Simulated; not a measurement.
Results of a calculation; reference values are marked as such.
Correlation energies from several functionals, in hartree. Species: Hs2+ [Rn] 5f14 6d5 7s1; Ac2+ [Rn] 7s1; Am [Rn] 5f7 7s2; Cd2+ [Kr] 4d10; Cu28+ 1s1. Level of theory: non-relativistic Kohn-Sham, exchange-only PBE, spin-polarised, spherical densities, point nucleus (a radial shooting solver on a logarithmic mesh with Libxc functionals). Every spin shell is full or empty, so the densities are truly spherical. Functionals are evaluated on that one density, not self-consistently.

[
 {"functional": "PW92", "Hs2+": "-11.557", "Ac2+": "-9.2106", "Am": "-10.013", "Cd2+": "-4.4705", "Cu28+": "-0.065044"},
 {"functional": "Chachiyo", "Hs2+": "-11.440", "Ac2+": "-9.1145", "Am": "-9.9019", "Cd2+": "-4.4116", "Cu28+": "-0.064771"},
 {"functional": "PBE", "Hs2+": "-6.9894", "Ac2+": "-5.4361", "Am": "-5.9685", "Cd2+": "-2.4889", "Cu28+": "-0.0060467"},
 {"functional": "PBEsol", "Hs2+": "-7.7690", "Ac2+": "-6.0799", "Am": "-6.6622", "Cd2+": "-2.8137", "Cu28+": "-0.0086511"},
 {"functional": "LYP", "Hs2+": "-5.8870", "Ac2+": "-4.7562", "Am": "-5.1552", "Cd2+": "-2.3664", "Cu28+": "0"},
 {"functional": "PW91", "Hs2+": "-7.4735", "Ac2+": "-5.8324", "Am": "-6.3925", "Cd2+": "-2.6896", "Cu28+": "-0.010871"},
 {"functional": "TPSS", "Hs2+": "-6.9787", "Ac2+": "-5.4318", "Am": "-5.9665", "Cd2+": "-2.4907", "Cu28+": "0"},
 {"functional": "revTPSS", "Hs2+": "-7.0241", "Ac2+": "-5.4757", "Am": "-6.0149", "Cd2+": "-2.5189", "Cu28+": "0"}
]

Time and hardware: 5 timed runs behind this took 0.03 to 0.27 s of wall time each (median 0.24 s), on one thread (processor not recorded).
